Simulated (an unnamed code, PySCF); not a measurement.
C₅H₁₃O₂Si (SMILES [CH2][SiH](OCC)OCC), doublet, geometry from GFN2-xTB. Base run: PySCF with PBE0/STO-3G.

Geometry (Å):
```xyz
21

C     -0.5361     1.5974    -1.8718
Si    -0.1174     0.9384    -0.1952
O     -1.0267    -0.3220     0.2878
C     -2.4109    -0.3859     0.4746
C     -2.7701    -1.6811     1.1886
O      1.3966     0.4006    -0.3570
C      2.1823    -0.3146     0.5553
C      3.4119    -0.8612    -0.1547
H     -1.5546     1.7430    -2.1848
H      0.2025     1.9990    -2.5397
H     -0.2163     1.9791     0.8468
H     -2.7475     0.4772     1.0624
H     -2.9088    -0.3415    -0.5022
H     -2.4311    -2.5319     0.6034
H     -2.2859    -1.7154     2.1612
H     -3.8463    -1.7464     1.3236
H      1.5965    -1.1342     0.9860
H      2.4828     0.3556     1.3710
H      3.9867    -0.0433    -0.5812
H      3.1086    -1.5260    -0.9590
H      4.0352    -1.4093     0.5469
```
Charge 0, spin multiplicity 2.
Orbitals are unrestricted.
All else is at PySCF's defaults.

The same geometry, method and basis name were run in the unnamed code and PySCF, at each program's defaults and at the settings that a row names. The base is PySCF at its defaults. Differences at the defaults can come from grids, fitting, cores and function types together.

| code and settings | ΔE vs base (mEh) | basis functions | E (Eh) | SCF cycles | dipole (D) |
|---|---|---|---|---|---|
| PySCF, defaults (exact integrals, its default grid, spherical functions) | 0.000 | 57 | -629.97548 | 10 | 0.91 |
| unnamed code, defaults (factorised integrals, its default grid, spherical functions) | 0.013 | 57 | -629.97546 | - | - |
| PySCF, density fitting with def2-universal-jkfit | -2.616 | 57 | -629.97809 | 10 | 0.91 |
| PySCF, fine grid | 0.008 | 57 | -629.97547 | 10 | 0.91 |
| unnamed code, high accuracy | 0.008 | 57 | -629.97547 | - | - |

Open shells are given as the SCF converged; they aren't shown to be the lowest states, and a large step between rows can be another state.
